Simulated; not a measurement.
C6H9MnS6⁻, that is Mn(S2CMe)3 with one electron more. Charge -1, multiplicity 6. Geometry PBE-D4/def2-SVP, that of the neutral quintet; atoms count from 1.

Cartesian coordinates in Å:
```
Mn -0.027 -0.080 -0.051
S 1.813 -1.667 0.875
C 0.864 -1.492 2.262
C 1.267 -2.124 3.566
S -0.561 -0.533 2.219
H 0.384 -2.357 4.195
H 1.864 -3.039 3.392
H 1.902 -1.410 4.134
S 0.511 -0.093 -2.378
C -0.636 -1.353 -2.448
C -0.942 -2.058 -3.733
S -1.392 -1.803 -0.986
H -2.003 -2.376 -3.764
H -0.710 -1.415 -4.604
H -0.317 -2.974 -3.805
S 1.167 1.915 0.435
C -0.302 2.756 0.136
C -0.299 4.259 0.210
S -1.701 1.905 -0.276
H -1.309 4.641 0.451
H 0.438 4.626 0.951
H -0.010 4.671 -0.781
```

**Question.** Estimate the Mulliken populations from the PBE0/def2-TZVP orbitals of the program.

**Answer.** 
```csv
atom,charge (e),spin (α − β),d electrons
Mn1,0.41,4.71,5.46
S2,-0.36,0.05,–
C3,0.22,0.01,–
C4,-0.36,0.00,–
S5,-0.34,0.03,–
H6,0.12,0.00,–
H7,0.12,0.00,–
H8,0.12,0.00,–
S9,-0.34,0.04,–
C10,0.23,0.02,–
C11,-0.36,0.00,–
S12,-0.35,0.04,–
H13,0.12,0.00,–
H14,0.12,0.00,–
H15,0.13,0.00,–
S16,-0.35,0.04,–
C17,0.22,0.01,–
C18,-0.36,0.00,–
S19,-0.35,0.05,–
H20,0.12,0.00,–
H21,0.12,0.00,–
H22,0.12,0.00,–
```
Mulliken values depend strongly on the basis.

**Question.** Where does the spin sit?

**Answer.** Summed by element: Mn 4.71, S 0.24, C 0.03, H 0.02, of 5 unpaired in all. Largest on single atoms: Mn1 4.71, S19 0.05, S2 0.05.

**Question.** And the Mayer bond orders between heavy atoms (over 0.3)?

**Answer.** Mn1–S2 0.40 (2.60 Å); Mn1–S5 0.54 (2.37 Å); Mn1–S9 0.52 (2.39 Å); Mn1–S12 0.52 (2.39 Å); Mn1–S16 0.53 (2.38 Å); Mn1–S19 0.40 (2.61 Å); S2–C3 1.46 (1.69 Å); C3–C4 0.96 (1.50 Å); C3–S5 1.39 (1.72 Å); S9–C10 1.41 (1.71 Å); C10–C11 0.95 (1.50 Å); C10–S12 1.40 (1.71 Å); S16–C17 1.39 (1.72 Å); C17–C18 0.96 (1.50 Å); C17–S19 1.47 (1.69 Å).
